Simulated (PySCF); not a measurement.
A calculated (r2SCAN, PySCF 2.14, aug-cc-pVDZ-X2C, the spin-free X2C one-electron Hamiltonian (Gaussian nucleus)) atom or ion has these occupied shells.

```json
{"shell": "1s α", "electrons": "1", "orbital energy (eV)": "-100985.3", "rms radius, mean of both spins (bohr)": "0.0166"}
{"shell": "1s β", "electrons": "1", "orbital energy (eV)": "-100985.3", "rms radius, mean of both spins (bohr)": "0.0166"}
{"shell": "2s α", "electrons": "1", "orbital energy (eV)": "-18500.3", "rms radius, mean of both spins (bohr)": "0.0672"}
{"shell": "2s β", "electrons": "1", "orbital energy (eV)": "-18500.3", "rms radius, mean of both spins (bohr)": "0.0672"}
{"shell": "2p α", "electrons": "3", "orbital energy (eV)": "-15744.6", "rms radius, mean of both spins (bohr)": "0.0626"}
{"shell": "2p β", "electrons": "3", "orbital energy (eV)": "-15744.6", "rms radius, mean of both spins (bohr)": "0.0626"}
{"shell": "3s α", "electrons": "1", "orbital energy (eV)": "-4577.5", "rms radius, mean of both spins (bohr)": "0.171"}
{"shell": "3s β", "electrons": "1", "orbital energy (eV)": "-4577.5", "rms radius, mean of both spins (bohr)": "0.171"}
{"shell": "3p α", "electrons": "3", "orbital energy (eV)": "-3793.2", "rms radius, mean of both spins (bohr)": "0.175"}
{"shell": "3p β", "electrons": "3", "orbital energy (eV)": "-3793.2", "rms radius, mean of both spins (bohr)": "0.175"}
{"shell": "3d α", "electrons": "5", "orbital energy (eV)": "-3005.3", "rms radius, mean of both spins (bohr)": "0.160"}
{"shell": "3d β", "electrons": "5", "orbital energy (eV)": "-3005.3", "rms radius, mean of both spins (bohr)": "0.160"}
{"shell": "4s α", "electrons": "1", "orbital energy (eV)": "-1115.2", "rms radius, mean of both spins (bohr)": "0.372"}
{"shell": "4s β", "electrons": "1", "orbital energy (eV)": "-1115.2", "rms radius, mean of both spins (bohr)": "0.372"}
{"shell": "4p α", "electrons": "3", "orbital energy (eV)": "-855.73", "rms radius, mean of both spins (bohr)": "0.398"}
{"shell": "4p β", "electrons": "3", "orbital energy (eV)": "-855.72", "rms radius, mean of both spins (bohr)": "0.398"}
{"shell": "4d α", "electrons": "5", "orbital energy (eV)": "-560.02", "rms radius, mean of both spins (bohr)": "0.420"}
{"shell": "4d β", "electrons": "5", "orbital energy (eV)": "-560.02", "rms radius, mean of both spins (bohr)": "0.420"}
{"shell": "4f α", "electrons": "7", "orbital energy (eV)": "-245.69", "rms radius, mean of both spins (bohr)": "0.430"}
{"shell": "4f β", "electrons": "7", "orbital energy (eV)": "-245.69", "rms radius, mean of both spins (bohr)": "0.430"}
{"shell": "5s α", "electrons": "1", "orbital energy (eV)": "-224.48", "rms radius, mean of both spins (bohr)": "0.798"}
{"shell": "5s β", "electrons": "1", "orbital energy (eV)": "-224.47", "rms radius, mean of both spins (bohr)": "0.798"}
{"shell": "5p α", "electrons": "3", "orbital energy (eV)": "-147.47", "rms radius, mean of both spins (bohr)": "0.898"}
{"shell": "5p β", "electrons": "3", "orbital energy (eV)": "-147.46", "rms radius, mean of both spins (bohr)": "0.898"}
{"shell": "5d α", "electrons": "5", "orbital energy (eV)": "-58.852", "rms radius, mean of both spins (bohr)": "1.10"}
{"shell": "5d β", "electrons": "5", "orbital energy (eV)": "-58.832", "rms radius, mean of both spins (bohr)": "1.10"}
{"shell": "6s α", "electrons": "1", "orbital energy (eV)": "-29.191", "rms radius, mean of both spins (bohr)": "1.90"}
{"shell": "6s β", "electrons": "1", "orbital energy (eV)": "-29.170", "rms radius, mean of both spins (bohr)": "1.90"}
{"shell": "6p α", "electrons": "3", "orbital energy (eV)": "-12.879", "rms radius, mean of both spins (bohr)": "2.40"}
{"shell": "6p β", "electrons": "3", "orbital energy (eV)": "-12.839", "rms radius, mean of both spins (bohr)": "2.40"}
{"shell": "7s α", "electrons": "1", "orbital energy (eV)": "-2.425", "rms radius, mean of both spins (bohr)": "5.93"}
```

(1) Name the element and its charge.

Answers

(1) Fr (francium, neutral), in [Rn] 7s1, 2S determinant.
